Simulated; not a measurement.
The gradient vanishes at this geometry of Sn2(CH3)2.

```xyz
10

Sn    -0.0094     0.0000    -1.4140
Sn     0.0094     0.0000     1.4140
C      2.0954     0.0000    -0.0131
H      2.4863     0.0000     1.0101
H      2.4642    -0.9023    -0.4929
H      2.4642     0.9023    -0.4929
C     -2.0954     0.0000     0.0131
H     -2.4863     0.0000    -1.0101
H     -2.4642    -0.9023     0.4929
H     -2.4642     0.9023     0.4929
```
Charge 0, spin multiplicity 1.

Is this stationary point a minimum or a saddle point for B3LYP (VWN5)-D3(BJ)/def2-TZVP with def2 ECPs, restricted? Give the evidence from the Hessian.

First-order saddle, 190i cm⁻¹. Vibrational wavenumbers (cm⁻¹): 190i, 33, 51, 144, 169, 196, 332, 338, 609, 615, 706, 752, 1190, 1200, 1438, 1448, 1454, 1462, 3011, 3016, 3102, 3104, 3165, 3166. The lowest imaginary mode moves mainly H6, H5, H10, H9, C3. Stepping along it and relaxing lowers the energy by 25.9 kcal/mol: the atoms rearrange to a network that is three-dimensional, 9 bonds (2 C with 4 neighbours, 2 Sn with 2 neighbours), and the point group is then C2 (minimum). The finite-difference Hessian keeps the D3 coordination weights fixed. Spin–orbit coupling is left out, which matters for heavy atoms.
